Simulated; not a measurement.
Reactions of C4H8Cl2, SMILES `CCC(Cl)CCl`.

Isolated molecules relaxed with PBE0-D4/def2-TZVP; ΔE leaves out vibrations. CCSD(T)/CBS is the MP2 limit (def2-TZVPP, def2-QZVPP) plus CCSD(T) − MP2 in def2-TZVPP, frozen cores. This one scheme is used for every species, atoms too. No spin–orbit coupling; open shells (•) take unrestricted orbitals. Spin–orbit coupling would lower the free atoms: a little for C, Cl. Bonds to Ga are less sure, by a few kJ/mol each and by 10 to 20 or more in all where they break to atoms, as the def2 sets lack core-valence functions. Scalar relativity is left out up to krypton. One conformer a species, not always the lowest.

Q: Order these by ΔE at CCSD(T)/CBS, lowest first. (An estimate is asked.)
A. `CCC(Cl)CCl` + `[BH2][GaH][OH]` → `[BH2][GaH][O]CC` + `ClCCCl`
B. `CCC(Cl)CCl` → 4 C• + 2 Cl• + 8 H•
C. `CCC(Cl)CCl` → `CCC(Cl)Cl` + `[CH2]` (triplet)
D. `CCC(Cl)CCl` + H₂ → `CC(Cl)CCl` + CH₄
E. `CCC(Cl)CCl` + `C[SiH2]C` → `C[SiH2]CCCl` + `CCCCl`
F. `CCC(Cl)CCl` + HCl → `CCC(Cl)Cl` + `CCl`
G. `CCC(Cl)CCl` + H₂ → `ClCCCl` + `CC`

A: D (-66.2 kJ/mol), G (-43.3 kJ/mol), E (+17.7 kJ/mol), F (+41.9 kJ/mol), A (+58.0 kJ/mol), C (+451.4 kJ/mol), B (+5282.0 kJ/mol).

Largest T1 diagnostic: 0.015, for `[BH2][GaH][OH]`.

Wall times of runs on species here: PBE0-D4/def2-TZVP vibrational analysis (11 runs), 0.15 s to 3.3 min each. They ran on 2 to 4 threads of various AMD EPYC, Arm Neoverse and Intel Xeon processors (where recorded). Some shared hosts; development build.
